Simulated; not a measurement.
Results of a calculation; reference values are marked as such.
Ionisation of the curium ion Cm+, [Rn] 5f7 7s2, to [Rn] 5f8 as the strength of local exchange is varied. Code: a radial shooting solver on a logarithmic mesh with Libxc functionals. Model: scalar-relativistic Kohn-Sham, Slater X-alpha exchange (alpha = 2/3 is LDA exchange), no correlation, spin-polarised, spherical densities, point nucleus; open shells are filled with parallel spins first (spin-orbit coupling, left out, can overturn this in heavy ions).

| alpha | E(Cm+) (hartree) | exchange (hartree) | IE (eV) | -e of the level emptied (eV) | <r> of it (bohr) |
|---|---|---|---|---|---|
| 0.667 | -31200.4683 | -484.8990 | 12.079 | 9.439 (7s) | 3.584 |
| 0.67 | -31202.6687 | -487.1156 | 12.067 | 9.458 (7s) | 3.581 |
| 0.679 | -31209.2708 | -493.7672 | 12.029 | 9.514 (7s) | 3.575 |
| 0.733 | -31248.9141 | -533.7364 | 11.788 | 9.856 (7s) | 3.538 |
| 0.738 | -31252.5874 | -537.4424 | 11.764 | 9.888 (7s) | 3.534 |
| 0.775 | -31279.7838 | -564.8944 | 11.585 | 10.127 (7s) | 3.509 |
| 0.908 | -31377.7456 | -663.9694 | 10.855 | 11.012 (7s) | 3.420 |
| 0.909 | -31378.4833 | -664.7167 | 10.850 | 11.018 (7s) | 3.419 |

NIST Atomic Spectra Database: 12.4 +/- 0.4 eV (semi-empirical). The central value is not met in this range of alpha. Open shells are spherical and high-spin; term and fine-structure splittings are not resolved. Spin-orbit splitting is averaged out at the scalar-relativistic level.

Timing: 16 timed runs behind this took 0.35 to 0.44 s of wall time each (median 0.37 s), on one thread (processor not recorded).
